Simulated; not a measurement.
Input (HF/aug-cc-pVQZ):

Input:
```yaml
crystal:
  periodic: [false, false, false]
  atoms:
    - {symbol: Se, position_ang: [0.00000000, -0.00000000, -0.00000000]}
    - {symbol: H, position_ang: [1.56119827, 0.00419942, 0.00096520]}
    - {symbol: H, position_ang: [-1.56119827, -0.00419942, -0.00096520]}
    - {symbol: H, position_ang: [-0.00420244, 1.56119085, 0.00490646]}
    - {symbol: H, position_ang: [0.00420244, -1.56119085, -0.00490646]}
    - {symbol: H, position_ang: [-0.00095200, -0.00490904, 1.56119621]}
    - {symbol: H, position_ang: [0.00095200, 0.00490904, -1.56119621]}
basis:
  gaussian:
    orbitals: aug-cc-pVQZ
hamiltonian:
  xc: hf
total_charge: -1
magnetization: {spin_polarized: true, initial_magnetization: 1}
```

Output:

```
Functional definition: HF
integrals: 0.29 GiB planned
1051 factors; their error is unknown
mean field: 1.62 GiB planned
mean field evaluation 1: about -65387.5870 eV, gradient 2.2e1 eV
mean field evaluation 2: about -65389.9886 eV, gradient 1.4e1 eV
mean field evaluation 4: about -65390.7100 eV, gradient 9.3e-1 eV
mean field evaluation 8: about -65390.7326 eV, gradient 5.4e-2 eV
mean field evaluation 16: about -65390.9290 eV, gradient 2.6e0 eV
mean field evaluation 32: about -65390.5827 eV, gradient 1.4e0 eV
mean field -65391.41921193 eV, -2403.0903321424 hartree, gradient 2.3e-5 eV, S^2 0.752394; 2 other end points of the search recorded, 0 dependent functions left out
reference -65391.41921193 eV, -2403.0903321424 hartree; 21, 20 occupied and 348, 349 virtual orbitals, 1051 factors
Total energy: -65391.41921193 eV, -2403.0903321424 hartree
```

This state (charge -1, doublet) is run at the relaxed geometry of the species with charge 0 and multiplicity 1.
